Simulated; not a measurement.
Ni(bpy)Br2 (C10H8Br2N2Ni). The state is a singlet with charge 0. Geometry r2SCAN-D4/def2-SVP.

Cartesian coordinates in Å:
```
Ni -0.403 1.615 -1.503
N -1.015 1.093 0.239
C -1.952 1.705 0.992
C -2.327 1.241 2.248
C -1.719 0.095 2.767
C -0.751 -0.544 1.998
C -0.419 -0.026 0.741
C 0.576 -0.608 -0.152
C 1.324 -1.755 0.139
C 2.250 -2.222 -0.789
C 2.398 -1.519 -1.987
C 1.625 -0.386 -2.216
N 0.725 0.074 -1.323
H -2.396 2.597 0.538
H -3.093 1.783 2.807
H -1.993 -0.294 3.752
H -0.253 -1.442 2.367
H 1.178 -2.275 1.087
H 2.843 -3.116 -0.581
H 3.110 -1.839 -2.753
H 1.701 0.201 -3.137
Br 0.377 2.168 -3.599
Br -1.784 3.456 -1.635
```

Single mean-field runs in def2-TZVP are fitted with def2-universal-jkfit. The restricted singlet is unstable towards broken spin symmetry in Hartree–Fock (as tested in another run); at PBE-D4/def2-SVP, PBE-D4/def2-TZVP, PBE0-D4/def2-SVP, PBE0-D4/def2-TZVP and others this wasn't settled. The order of the spin states hangs on the level: the triplet lies 0.55 eV below the singlet at PBE0-D4/def2-TZVP, but 0.26 eV above it at PBE-D4/def2-TZVP.

Q: Estimate the orbital energies around the gap (eV) with PBE-D4/def2-SVP, PBE-D4/def2-TZVP, PBE0-D4/def2-SVP, PBE0-D4/def2-TZVP, BHLYP-D4/def2-TZVP.

A: 
```
orbital  PBE-D4/def2-SVP  PBE-D4/def2-TZVP  PBE0-D4/def2-SVP  PBE0-D4/def2-TZVP  BHLYP-D4/def2-TZVP
HOMO−13            -8.49             -8.57             -9.93              -9.93              -11.82
HOMO−12            -8.24             -8.32             -9.66              -9.67              -11.27
HOMO−11            -8.17             -8.25             -9.52              -9.51              -11.14
HOMO−10            -7.40             -7.55             -8.95              -9.19              -10.53
 HOMO−9            -7.00             -7.15             -8.17              -8.36              -10.20
 HOMO−8            -6.88             -6.96             -8.04              -8.04              -10.04
 HOMO−7            -6.68             -6.90             -7.79              -8.04               -9.80
 HOMO−6            -6.30             -6.54             -7.74              -7.98               -9.06
 HOMO−5            -5.78             -6.05             -7.48              -7.77               -8.78
 HOMO−4            -5.16             -5.38             -6.73              -7.03               -8.70
 HOMO−3            -4.92             -5.18             -6.54              -6.77               -7.86
 HOMO−2            -4.90             -5.10             -6.33              -6.59               -7.73
 HOMO−1            -4.76             -5.04             -5.95              -6.19               -7.17
   HOMO            -4.56             -4.86             -5.73              -5.95               -6.72
   LUMO            -3.44             -3.58             -2.98              -3.04               -2.23
 LUMO+1            -3.12             -3.32             -1.97              -2.07               -1.13
 LUMO+2            -2.63             -2.79             -1.71              -1.80               -0.77
 LUMO+3            -2.39             -2.51             -1.52              -1.76                0.20
 LUMO+4            -1.16             -1.31             -0.33              -0.42                0.67
 LUMO+5             0.18             -0.17              0.88               0.52                1.11
```

Wall-clock times with 23 atoms in the input: PBE-D4/def2-SVP single point, 3.2 s; PBE-D4/def2-TZVP single point, 6.5 s; PBE0-D4/def2-SVP single point, 6.5 s; PBE0-D4/def2-TZVP single point, 20 s; BHLYP-D4/def2-TZVP single point, 20 s. They ran on 8 threads of Intel Xeon 6975P-C. Launch command: `dft run in.yaml --threads 8 --pin off --events-out ev --progress --plain --max-ram 19148MiB`. This isn't a like-for-like benchmark. The hosts were shared, and the program was a development build.
